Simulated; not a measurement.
Reactions of CH3BrO2Zn (`OC[O][Zn][Br]`).

Isolated molecules relaxed with PBE0-D4/def2-TZVP; ΔE leaves out vibrations. CCSD(T)/CBS is the MP2 limit (def2-TZVPP, def2-QZVPP) plus CCSD(T) − MP2 in def2-TZVPP, frozen cores. This one scheme is used for every species, atoms too. Functionals use def2-TZVPP. Open shells (•) are unrestricted, without spin–orbit coupling. Spin–orbit coupling would lower the free atoms: a little for C, O; clearly for Br. Bonds to Br, Zn are less sure, by a few kJ/mol each and by 10 to 20 or more in all where they break to atoms, as the def2 sets lack core-valence functions. Scalar relativity is left out up to krypton. Each species was taken in one conformer, which may not be the lowest. Close contacts that the SMILES don't draw, and that count in the energies: Zn···O 2.23 Å in `OC[O][Zn][Br]`.

| reaction | CCSD(T)/CBS(def2) (eV) |
| --- | --- |
| `OC[O][Zn][Br]` + HBr → `[Br][Zn][Br]` + `OCO` | -0.97 |
| `OC[O][Zn][Br]` + NH₃ → `[NH2][Zn][Br]` + `OCO` | 0.44 |
| `OC[O][Zn][Br]` → Br• + C• + 3 H• + 2 O• + Zn (atom) | ? |
| `OC[O][Zn][Br]` + H₂ → `[ZnH][Br]` + `OCO` | ? |
| `OC[O][Zn][Br]` + H–F → `[F][Zn][Br]` + `OCO` | -0.09 |
| `OC[O][Zn][Br]` + HCl → `[Cl][Zn][Br]` + `OCO` | -0.79 |
| `OC[O][Zn][Br]` + CH₃SH → `C[S][Zn][Br]` + `OCO` | -0.31 |

Problem. Fill in the missing values. (Best estimate.)

Solution. The calculation gave: `OC[O][Zn][Br]` → Br• + C• + 3 H• + 2 O• + Zn (atom): +28.00 eV; `OC[O][Zn][Br]` + H₂ → `[ZnH][Br]` + `OCO`: +0.35 eV.

Largest T1 diagnostic: 0.017, for Zn (atom).

Wall times of runs on species here (2 to 8 atoms): CCSD(T)/def2-TZVPP single point (7 runs), 0.1 to 12 s each; PBE0-D4/def2-TZVPP single point (14 runs), 0.05 to 6 s each; PBE0-D4/def2-TZVP relaxation (14 runs), 0.15 s to 2.1 min each; PBE0-D4/def2-TZVP vibrational analysis (12 runs), 0.15 s to 3.6 min each. They ran on 2 to 4 threads of various AMD EPYC, Arm Neoverse and Intel Xeon processors (where recorded). Some hosts were shared, and the program was a development build.
